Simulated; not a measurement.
C₃H₁₂AsGa, charge +1, doublet, at the geometry of the source list (a state made from the parent by changing its charge; the spin is typed, not shown lowest); CAM-B3LYP/3-21G.

Input for the program:
Input:
```yaml
crystal:
  periodic: [false, false, false]
  atoms:
    - {symbol: Ga, position_ang: [-0.54990000, 0.39840000, 0.51300000]}
    - {symbol: C, position_ang: [0.12500000, 2.23830000, -0.06980000]}
    - {symbol: H, position_ang: [0.98540000, 2.14620000, -0.74050000]}
    - {symbol: H, position_ang: [0.44240000, 2.84140000, 0.78660000]}
    - {symbol: H, position_ang: [-0.64780000, 2.80210000, -0.60220000]}
    - {symbol: C, position_ang: [0.22780000, -0.49340000, 2.18020000]}
    - {symbol: H, position_ang: [0.59520000, 0.24510000, 2.89970000]}
    - {symbol: H, position_ang: [1.06950000, -1.14340000, 1.91950000]}
    - {symbol: H, position_ang: [-0.51690000, -1.11110000, 2.69180000]}
    - {symbol: C, position_ang: [-2.14280000, -0.44760000, -0.45040000]}
    - {symbol: H, position_ang: [-2.88170000, 0.30630000, -0.74000000]}
    - {symbol: H, position_ang: [-2.65240000, -1.18480000, 0.17830000]}
    - {symbol: H, position_ang: [-1.82330000, -0.95790000, -1.36510000]}
    - {symbol: As, position_ang: [1.53560000, -1.08990000, -1.39220000]}
    - {symbol: H, position_ang: [2.21200000, -0.51120000, -2.59660000]}
    - {symbol: H, position_ang: [1.19220000, -2.30060000, -2.20100000]}
    - {symbol: H, position_ang: [2.82980000, -1.73790000, -1.01120000]}
basis:
  gaussian:
    orbitals: 3-21G.json
hamiltonian:
  xc: cam_b3lyp
total_charge: 1
magnetization: {spin_polarized: true, initial_magnetization: 1}
```
The basis file holds 3-21G in the JSON format of the Basis Set Exchange.

Q: Write the output that the program gives for this input, abridged.

A: 
```
Functional definition: CAM-B3LYP
1019 factors; integrals over basis functions are off by at most 9.3e-4 eV
400 factors; integrals over basis functions are off by at most 4.9e-6 eV
mean field evaluation 1: about -115941.2263 eV, gradient 5.0e1 eV
mean field evaluation 2: about -115940.8834 eV, gradient 4.9e1 eV
mean field evaluation 4: about -115954.4698 eV, gradient 1.2e0 eV
mean field evaluation 8: about -115954.4685 eV, gradient 1.5e-1 eV
mean field evaluation 16: about -115954.4714 eV, gradient 1.0e-2 eV
mean field evaluation 32: about -115954.4736 eV, gradient 1.3e-5 eV
mean field evaluation 64: about -115954.3313 eV, gradient 1.5e0 eV
mean field -115954.47356523 eV, -4261.2483067572 hartree, gradient 5.5e-6 eV, S^2 0.768046; 4 other end points of the search recorded, 0 dependent functions left out
reference -115954.47370948 eV, -4261.2483120581 hartree; 47, 46 occupied and 50, 51 virtual orbitals, 1019 factors
Total energy: -115954.47370948 eV, -4261.2483120581 hartree
```
